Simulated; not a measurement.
Md87+, 14 electrons, occupied as [Ne] 3s2 3p2.

Calculated with a radial shooting solver on a logarithmic mesh with Libxc functionals: Dirac Kohn-Sham, relativistic LDA (MacDonald-Vosko exchange, VWN5 correlation), spin-unpolarised, spherical densities, finite nucleus; open shells fill j = l - 1/2 first; Fermi nuclear charge, rms radius 5.89 fm (estimated from 0.836 A^(1/3) + 0.57 fm).

Energy parts (hartree):
part                       energy
total                 -24829.5780
kinetic                34596.5052
electron-nucleus      -61008.2273
Hartree                 1731.2398
exchange-correlation    -149.0957

Orbitals (lengths in bohr, moments of r in powers of bohr; r(max) is where P^2 peaks):
1s1/2: occ. 2; eigenvalue (hartree) -5641.124; <r^4> 1.194e-07; r(max) 0.006826
2s1/2: occ. 2; eigenvalue (hartree) -1345.381; <r^4> 0.00001468; r(max) 0.04187
2p1/2: occ. 2; eigenvalue (hartree) -1317.933; <r^4> 8.045e-06; r(max) 0.02893
2p3/2: occ. 4; eigenvalue (hartree) -1090.641; <r^4> 0.00001759; r(max) 0.03890
3s1/2: occ. 2; eigenvalue (hartree) -541.8581; <r^4> 0.0004122; r(max) 0.1146
3p1/2: occ. 2; eigenvalue (hartree) -531.9084; <r^4> 0.0003296; r(max) 0.1048
3p3/2: occ. 0; eigenvalue (hartree) -469.1467; <r^4> 0.0005483; r(max) 0.1221

The highest occupied level is 3p1/2 at -14474.0 eV. The density falls to 0.001 e/bohr^3 at r = 0.38 bohr. Summed over all electrons, <r^2> = 0.08415 bohr^2, which gives a Langevin (diamagnetic) susceptibility term of -0.0666 x 10^-6 cm^3/mol. The electron density at the nucleus is 1.295e+07 e/bohr^3. For comparison, the ionisation energy in NIST's Atomic Spectra Database is 14560 eV (theoretical). In exact Kohn-Sham theory the highest level is minus the ionisation energy, but local and semilocal functionals leave it too shallow, through self-interaction and a potential that decays too fast; potentials with the right tail come closer.

Beside tabulated values, note that spin-unpolarised runs miss the spin-polarisation part of the exchange energy of open shells.

Timing: the calculation behind this took 0.04 s (wall time) on one thread (processor not recorded).
